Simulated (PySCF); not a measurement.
HFSi (SMILES F[SiH]), singlet, geometry from GFN2-xTB; CAMB3LYP/def2-SVP (PySCF).

Starting point, a job that works:

Here is a job for PySCF.
```python
from pyscf import gto, scf, dft

mol = gto.M(
    atom='''
Si
H  1 1.478661
F  1 1.640722 2 93.108575
''',
    basis='def2-svp',
    verbose=5,
)

mf = dft.RKS(mol)
mf.xc = 'camb3lyp'
mf.kernel()
mf.analyze()
```

It converges to -389.73216 Eh.

Edit:
```diff
 mf.xc = 'camb3lyp'
-mf.kernel()
-mf.analyze()
+mf.kernel
+print('E =', mf.e_tot)
```

Q: Predict the outcome of the edited job.

A: mf.kernel was named but not called. No SCF is run; the script ends without an error and prints an energy of 0.

Edit:
```diff
     basis='def2-svp',
+    spin=2,
 )
-mf = dft.RKS(mol)
+mf = dft.UKS(mol)
 mf.xc = 'camb3lyp'
```

Q: Predict the outcome of the edited job.

A: The spin was typed as 2, another state of the same parity. The run ends without an error, but with the wrong result: -389.66278 Eh against -389.73216 Eh for the correct input (43.54 kcal/mol). Signs: electrons (alpha, beta) 13, 11 in place of 12, 12; <S^2> 2.00 in place of 0.00.

Edit:
```diff
 mf.xc = 'camb3lyp'
+mf.disp = 'd3-bj'
 mf.kernel()
```

Q: Predict the outcome of the edited job.

A: The dispersion key is misspelt. The program stops before any SCF cycle: `ValueError: Unknown dispersion version d3-bj.`.

Edit:
```diff
 mf = dft.RKS(mol)
-mf.xc = 'camb3lyp'
+mf0 = mf
+mf = mf0.density_fit(auxbasis='def2-universal-jkfit')
+mf0.xc = 'camb3lyp'
 mf.kernel()
```

Q: What does the program do after this edit?

A: xc was set on the first object after density_fit() had made a second one. The run ends without an error, but with the wrong result: -387.94911 Eh against -389.73216 Eh for the correct input (1118.9 kcal/mol). Signs: functional in use LDA,VWN in place of camb3lyp.
